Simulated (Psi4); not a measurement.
Interaction energy of F6Se ··· HCl (SMILES F[Se](F)(F)(F)(F)F and Cl). Monomers: optimised at B3LYP-D3(BJ) (def2-TZVP), held rigid. Orientation: lowest of the rigid-body minima from ten starts at GFN2-xTB. Only R, the distance of the centres of mass, is varied, so the lowest point isn't the relaxed dimer.

Method: SAPT0/jun-cc-pVDZ, frozen core in Psi4.

Components in kcal/mol:

```tsv
R / Å	electrostatics	exchange	induction	dispersion	total
3.29	-5.84	22.31	-1.03	-3.61	11.82
3.50	-2.50	10.84	-0.51	-2.45	5.38
3.67	-1.17	5.97	-0.27	-1.81	2.72
3.88	-0.39	2.82	-0.12	-1.25	1.06
4.07	-0.09	1.42	-0.06	-0.91	0.36
4.33	0.04	0.55	-0.02	-0.60	-0.03
4.68	0.06	0.15	-0.01	-0.35	-0.15
5.20	0.03	0.02	0.00	-0.17	-0.12
5.87	0.01	0.00	0.00	-0.08	-0.07
6.89	0.00	0.00	0.00	-0.03	-0.03
8.18	0.00	0.00	0.00	-0.01	-0.01
```
